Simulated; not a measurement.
`CC(O)(F)[SiH2]F`, charge 0, multiplicity 1.

Problem. Give a relaxed structure at PBE0-D4/def2-TZVP (the Gaussian-basis code of the program). (An estimate is asked.)

Solution. Computed: 
Cartesian coordinates in Å:
```
C 0.790 -1.073 -0.395
C -0.181 -0.239 0.402
O -1.467 -0.731 0.370
F 0.275 -0.244 1.740
Si -0.251 1.611 -0.061
F -0.595 1.732 -1.619
H 0.784 -2.102 -0.018
H 1.805 -0.685 -0.304
H 0.503 -1.077 -1.448
H -1.444 -1.693 0.452
H 1.086 2.211 0.159
H -1.306 2.290 0.722
```
This is one stationary point; other conformers may exist.

Wall-clock time of a run on this molecule (12 atoms): PBE0-D4/def2-TZVP relaxation, 33 s. It ran on 4 threads of Arm Neoverse V2. The host was shared with other jobs. The program was a development build.
